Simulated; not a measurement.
Consider the formal exchange of groups at the Si–C bond: `F[SiH2]C(F)[SiH3]` + `C=C[SiH](O)O` → `O[SiH](O)/C=C\[SiH2]F` + `FC[SiH3]`.

Computed with an electronic-structure code on PBE0-D4/def2-TZVP structures; ΔE is electronic, products minus reactants. CCSD(T)/CBS is the MP2 limit (def2-TZVPP, def2-QZVPP) plus CCSD(T) − MP2 in def2-TZVPP, frozen cores. Functionals use def2-TZVPP. B3LYP here is the variant with VWN-RPA as its local correlation; programs differ in this. Each species was taken in one conformer, which may not be the lowest.

Is it downhill or uphill in electronic energy at CCSD(T)/CBS, and by how much? (An estimate is asked.)

Computed: Downhill: ΔE = -0.15 eV.

What do these levels give: B3LYP-D4, ωB97M-V, PBE, SCS-MP2/def2-TZVPP, CCSD(T)/def2-TZVPP, SCS-MP2/def2-QZVPP? (An estimate is asked.)

Computed: B3LYP-D4 -0.17, ωB97M-V -0.17, PBE -0.14, SCS-MP2/def2-TZVPP -0.16, CCSD(T)/def2-TZVPP -0.16, SCS-MP2/def2-QZVPP -0.15 eV.

Largest T1 diagnostic among the species: 0.012.

In def2-TZVPP, CCSD(T) changes the Hartree–Fock value by −0.05 eV (the triples alone add −0.01 eV) and MP2 changes it by −0.07 eV. The D4 term adds −0.04 eV with B3LYP and −0.02 eV with PBE0; it sums over pairs of atoms, weighted by their polarisabilities, and B3LYP, whose exchange is more repulsive, gets the larger term.

Wall-clock times of runs on species here (8 to 14 atoms): PBE0-D4/def2-TZVPP single point (4 runs), 1.7 to 3.3 s each on 2 to 4 threads, plus one NVIDIA H100 GPU for one of the runs; PBE0-D4/def2-TZVP vibrational analysis (2 runs), 55 s to 2.1 min each on 2 to 4 threads. They ran on various AMD EPYC and Arm Neoverse processors. The hosts and some GPUs were shared, and the program was a development build.
